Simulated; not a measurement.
Abridged output of a molecular run:

```
Functional definition: HF
2067 factors; integrals over basis functions are off by at most 8.5e-4 eV
mean field evaluation 1: about -34474.8578 eV, gradient 5.5e1 eV
mean field evaluation 2: about -34475.2963 eV, gradient 5.5e1 eV
mean field evaluation 4: about -34481.5172 eV, gradient 4.9e0 eV
mean field evaluation 8: about -34481.6210 eV, gradient 2.7e-1 eV
mean field -34481.62135219 eV, -1267.1762122105 hartree, gradient 7.9e-6 eV, S^2 0.000000; 0 other end points of the search recorded, 0 dependent functions left out
19 core orbitals not correlated: weight in the atoms' cores, before any rotation towards them, 1.000 or more for the frozen orbitals, at most 0.000 for the correlated occupied ones
reference -34481.62135219 eV, -1267.1762122105 hartree; 21, 21 occupied and 308, 308 virtual orbitals, 2067 factors
second order -33.36791594 eV of doubles, -0.00000000 eV of singles
cycle   1  -34.02624828 eV  change   -6.6e-1 eV  update   1.2e-1
cycle   2  -34.82245938 eV  change   -8.0e-1 eV  update   3.7e-2
cycle   3  -35.00249628 eV  change   -1.8e-1 eV  update   1.9e-2
cycle   4  -34.98645703 eV  change    1.6e-2 eV  update   4.7e-3
cycle   5  -34.98448602 eV  change    2.0e-3 eV  update   2.2e-3
cycle   6  -34.98588868 eV  change   -1.4e-3 eV  update   6.0e-4
cycle   7  -34.98573874 eV  change    1.5e-4 eV  update   2.4e-4
cycle   8  -34.98565050 eV  change    8.8e-5 eV  update   7.6e-5
cycle   9  -34.98568221 eV  change   -3.2e-5 eV  update   3.1e-5
perturbative correction -1.43405122 eV, -0.0527004104 hartree
Total energy: -34518.04108563 eV, -1268.5146127281 hartree
```

Its atoms:

Cartesian coordinates in Å:
```
C 0.5552 2.1121 0.7812
C -0.4577 1.3233 1.1330
Si -0.5994 -0.4494 0.5958
O -1.9034 -0.7085 -0.4077
Si 1.1130 -1.1368 -0.8573
O 0.5154 -0.9700 -2.3754
Cl 1.5303 -3.1150 -0.4249
H 1.3603 1.7637 0.1399
H 0.6329 3.1424 1.1174
H -1.2275 1.7433 1.7811
H -0.7394 -1.3099 1.8053
H -2.7559 -0.8956 -0.0128
H 2.4163 -0.4355 -0.8346
H -0.4400 -1.0640 -2.4410
```

Q: Which basis set was used?
A. def2-TZVPP
B. def2-QZVPP
C. cc-pV(Q+d)Z
D. def2-SVP

A: A. It gives 348 functions.

Q: Write the keys of the input that set method, charge and spin (a neutral closed shell needs none for the last two).

A: 
```yaml
correlation: {method: ccsd_t}
```

Wall-clock time of a run on this molecule (14 atoms): CCSD(T)/def2-TZVPP single point, 8 s. It ran on one NVIDIA H100 GPU, with 2 threads of AMD EPYC 7R13. The host and GPU were shared with other jobs. The program was a development build.
